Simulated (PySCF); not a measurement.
Work out the structure from these simulated measurements.

Formula: C4H6F4N2Sn.

| Property | Result |
| --- | --- |
| Polarisability | 94.0 au [wB97X-D/def2-SVPD] |
| 13C NMR | chemical shifts (computed TMS as zero) by class: 127.6 (2 C), 1.5 (2 C) ppm [GIAO PBE0/pcSseg-1 (def2-TZVP on Sn)] |
| 1H NMR | chemical shifts (computed TMS as zero) by class: 2.16 (6 H) ppm [GIAO PBE0/pcSseg-1 (def2-TZVP on Sn)] |
| Triplet | lowest triplet excitation (Tamm–Dancoff): 6.28 eV [TDA wB97X-D/def2-SVPD] |
| UV, strongest line | among the 10 lowest singlet transitions: S5/S6 at 7.40 eV (167 nm, f = 0.161 summed over these states) [TDDFT wB97X-D/def2-SVPD] |
| Rotational structure | rotational constants A, B, C: 1.272, 0.469, 0.421 GHz [PBE0-D3(BJ)/def2-SVP] |
| UV, first state | lowest singlet excitation: 7.09 eV (175 nm, f = 0.000) [TDDFT wB97X-D/def2-SVPD] |
| Dipole | 6.87 D [wB97X-D/def2-SVPD] |
| NMR, other nuclei | isotropic shieldings of nuclei other than C and H, by class: 8 (2 N), 274 (2 F), 313 (2 F) ppm [GIAO PBE0/pcSseg-1 (def2-TZVP on Sn)] |

The electronic properties come from PySCF, for the isolated species, density fitting. Levels stand in brackets. Isolated species at its PBE0-D3(BJ)/def2-SVP geometry, gas phase. Atoms past krypton carry effective core potentials; spin–orbit coupling is left out. Each NMR value is the plain mean over a class of atoms that symmetry, rotation or inversion makes alike.

Task: Propose a structure and show how it fits.

Result: 4 carbons fall into 2 classes; from least to most shielded: carbon bonded to C and N (127.6 ppm, 2 C), carbon bonded to C and 3 H (1.5 ppm, 2 C). All hydrogens form one class (2.16 ppm): hydrogen on carbon. The other shieldings belong to: 8 ppm, nitrogen bonded to C and Sn; 274 ppm, fluorine bonded to Sn; 313 ppm, fluorine bonded to Sn. By its constants the optimised geometry is an asymmetric top. Structure: `CC#[N]->[Sn]([F])([F])([F])([F])<-[N]#CC` (cis-Sn(NCMe)2F4). The assignments are read from this structure; whether some other isomer fits the data as well wasn't checked.

Wall time of the runs with 17 atoms in the input: PBE0/pcSseg-1 Sn:def2-TZVP NMR shielding, 2.8 min; TDDFT wB97X-D/def2-SVPD, 5.2 min; PBE0-D3(BJ)/def2-SVP geometry optimisation, 35 min. They ran on one thread of AMD EPYC. Each time covers all that its run computed. The hosts were shared with other jobs, which can slow a run.
